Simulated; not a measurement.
`CN[CH2][SnH3]` + `[NH2][GaH2]` → `[GaH2][SnH3]` + `CNCN`  (formal exchange of groups at the Sn–C bond)

Gas-phase electronic energies from the program, PBE0-D4/def2-TZVP geometries. CCSD(T)/CBS adds triple-zeta CCSD(T) − MP2 to the extrapolated MP2 energy (def2 sets, frozen cores). DFT in def2-TZVPP. Elements past krypton have def2 core potentials. For Ga, Sn outer-core shells are correlated without core-valence functions, which leaves a few kJ/mol of doubt a bond. Scalar relativity is left out up to krypton. One conformer a species, not always the lowest.

`CN[CH2][SnH3]`:

```xyz
13

C     1.740    1.147    0.363
N     0.433    0.557    0.559
C    -0.001   -0.246   -0.563
Sn   -1.975   -1.026   -0.194
H     2.041    1.688    1.263
H     2.525    0.413    0.117
H     1.693    1.868   -0.458
H     0.430    0.006    1.408
H    -0.072    0.391   -1.450
H     0.684   -1.072   -0.820
H    -3.144    0.209   -0.331
H    -2.005   -1.654    1.399
H    -2.348   -2.281   -1.294
```

`[NH2][GaH2]`:

Z-matrix (Å, degrees):
```
N
Ga 1 1.813
H 1 1.006 2 124.1
H 1 1.006 2 124.0 3 -180.0
H 2 1.561 1 116.7 3 -180.0
H 2 1.561 1 116.7 3 0.0
```

`[GaH2][SnH3]`:

```xyz
7

Ga   -0.410    0.970    1.127
Sn    0.308   -0.671   -0.783
H    -1.282    0.447    2.327
H     0.003    2.487    1.090
H     1.600   -0.081   -1.736
H     0.783   -2.199   -0.177
H    -1.003   -0.954   -1.848
```

`CNCN`:

```xyz
12

C    -0.573   -0.848   -1.018
N     0.557   -0.680   -0.132
C     0.320    0.253    0.958
N     0.336    1.641    0.575
H    -0.763    0.082   -1.561
H    -0.351   -1.613   -1.763
H    -1.507   -1.128   -0.500
H     0.839   -1.575    0.246
H    -0.645    0.068    1.460
H     1.108    0.087    1.698
H    -0.478    1.882    0.026
H     1.155    1.833    0.011
```

| level | ΔE (kJ/mol) | difference from CCSD(T)/CBS |
| --- | --- | --- |
| PBE-D4 | 19.8 | -15.7 |
| ωB97X-V | 26.6 | -8.9 |
| ωB97M-V | 26.0 | -9.5 |
| B2PLYP | 29.9 | -5.6 |
| PBE | 18.4 | -17.1 |
| CCSD(T)/def2-TZVPP | 33.7 | -1.8 |
| HF/def2-QZVPP | 17.3 | -18.2 |
| MP2/def2-QZVPP | 43.4 | 7.9 |
| MP2/CBS(def2) | 43.5 | 8.0 |
| CCSD/CBS(def2) | 32.4 | -3.1 |
| CCSD(T)/CBS | 35.5 | 0 |

Largest T1 diagnostic among the species: 0.014.

In def2-TZVPP, CCSD(T) changes the Hartree–Fock value by +18.2 kJ/mol (the triples alone add +3.1 kJ/mol) and MP2 changes it by +26.2 kJ/mol.

CCSD(T)/CBS has its own doubt, a few kJ/mol and more with outer-core shells, so smaller differences from it don't rank the levels.

Wall times of runs on species here (6 to 13 atoms): PBE-D4/def2-TZVPP single point (4 runs), 0.4 to 3.9 s each on 2 to 4 threads; B97M-V/def2-TZVPP single point (3 runs), 1 to 13 s each on 2 to 4 threads; wB97M-V/def2-TZVPP single point (4 runs), 1.4 to 16 s each on 2 to 4 threads; PBE0-D4/def2-TZVP relaxation (4 runs), 2.3 to 34 s each on 2 to 4 threads; CCSD(T)/def2-QZVPP single point, 34 s on 4 threads; CCSD(T)/def2-TZVPP single point (4 runs), 2.7 s to 8.4 min each on 2 to 4 threads. They ran on various AMD EPYC and Arm Neoverse processors. The hosts were shared with other jobs. The program was a development build.
